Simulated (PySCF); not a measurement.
Compound: C₄H₂F₅N.
Z-matrix (Å and degrees, PBE0-D3(BJ)/def2-SVP geometry), rows numbered from 1:
```
F 
C   1  1.3238
F   2  1.3247  1  108.98
F   2  1.3240  1  109.01  3  -119.25
C   2  1.5421  1  110.02  3   120.33
F   5  1.3429  2  108.22  1    57.92
F   5  1.3415  2  108.19  1   -59.63
C   5  1.4911  2  113.32  1   179.10
N   8  1.2489  5  140.45  2    -4.61
C   8  1.4428  5  151.13  2   176.29
H  10  1.0961  8  120.39  9  -100.45
H  10  1.0961  8  120.34  9   100.51
```

All values: PBE0/def2-SVPD (PySCF, non-relativistic), on one gas-phase PBE0-D3(BJ)/def2-SVP geometry that isn't relaxed in the solvent. The solvent is an IEF-PCM continuum (Bondi radii, 1.10 Å for H, scaled by 1.2). Only the electrostatic response of the medium enters.

Gas phase at PBE0/def2-SVPD: HOMO -8.86 eV, LUMO -1.73 eV, dipole 1.88 D.

Task: What does the continuum do to the energy, the frontier levels and the dipole at PBE0/def2-SVPD in chloroform and tetrahydrofuran?

Result: 
```
        solvent      ε  E(solvent) − E(gas) (kJ/mol)  polarisation term (kJ/mol)  distortion of the solute (kJ/mol)  HOMO (eV)  LUMO (eV)  dipole (D)
     chloroform  4.711                         -9.42                      -10.60                               1.18      -8.75      -1.61        2.28
tetrahydrofuran  7.426                        -10.92                      -12.51                               1.59      -8.74      -1.60        2.34
```

The first energy column is the sum of the next two and covers electrostatics alone. From chloroform to tetrahydrofuran the lowering changes by a factor 1.16, Onsager's factor (ε − 1)/(2ε + 1) by 1.14 and ε itself by 1.6.

Task: Which radius a makes the point-dipole formula ΔE = −[(ε − 1)/(2ε + 1)]·μ²/a³ give the value in tetrahydrofuran, with the gas-phase dipole?

Result: μ = 0.741 au and |ΔE| = 0.00416 Eh give a = 1.99 Å; the farthest nucleus lies 2.94 Å from the centroid of the nuclei, so such a sphere wouldn't even hold the nuclei. The formula assumes a rigid point dipole at the centre of a sphere.

Task: How does the static polarisability (PBE0/def2-SVPD, frozen core, with the continuum's full static response) change?

Result: 
```json
{"medium": "gas", "isotropic (au)": "55.7", "principal values (au)": "47.6, 52.6, 66.9", "⟨r²⟩ of the electrons (bohr²)": "1186.5"}
{"medium": "chloroform", "isotropic (au)": "65.5", "principal values (au)": "56.2, 63.3, 77.0", "⟨r²⟩ of the electrons (bohr²)": "1186.2"}
{"medium": "tetrahydrofuran", "isotropic (au)": "67.2", "principal values (au)": "57.9, 65.2, 78.5", "⟨r²⟩ of the electrons (bohr²)": "1186.1"}
```

The isotropic value in tetrahydrofuran is 1.21 times the gas-phase one; no cavity-field correction is applied. ⟨r²⟩ is taken about the centre of nuclear charge.

On an Arm Neoverse N1 with one thread, no GPU, shared host, this took 67 s wall and 0.99 GiB of memory at its peak. This is the whole response run at PBE0/def2-SVPD in tetrahydrofuran, SCF included.
